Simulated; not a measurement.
The radium ion Ra14+, configuration [Xe] 4f14 5d6. All-electron calculation, scalar-relativistic Kohn-Sham, PBE, spin-unpolarised, spherical densities, point nucleus. Program: a radial shooting solver on a logarithmic mesh with Libxc functionals.

Unscreened Slater integrals over Kohn-Sham orbitals (eV).

integral    value
F0(5d,5d)  26.939
F2(5d,5d)  14.444
F4(5d,5d)  9.9201
F0(5d,5p)  28.592
F2(5d,5p)  15.130
G1(5d,5p)  18.882
G3(5d,5p)  11.987
F0(5d,5s)  29.712
G2(5d,5s)  13.440
F0(5d,4f)  33.817
F2(5d,4f)  9.5090
F4(5d,4f)  4.6997
G1(5d,4f)  2.8129
G3(5d,4f)  2.9327
G5(5d,4f)  2.4431
F0(5p,5p)  30.718
F2(5p,5p)  16.671
F0(5p,5s)  32.221
G1(5p,5s)  21.575
F0(5p,4f)  37.658
F2(5p,4f)  11.983
G2(5p,4f)  3.8759
G4(5p,4f)  3.5180
F0(5s,5s)  34.083
F0(5s,4f)  40.992
G3(5s,4f)  4.9370
F0(4f,4f)  64.284
F2(4f,4f)  32.940
F4(4f,4f)  21.216
F6(4f,4f)  15.432

Derived for the open shells (J is the average intra-shell exchange parameter used in DFT+U). 5d: Racah B = F2/49 - 5 F4/441 = 0.1823 eV, C = 35 F4/441 = 0.7873 eV, C/B = 4.32, F4/F2 = 0.687, J = (F2 + F4)/14 = 1.740 eV.

Timing: the run behind this took 0.17 s of wall time on one thread (processor not recorded).
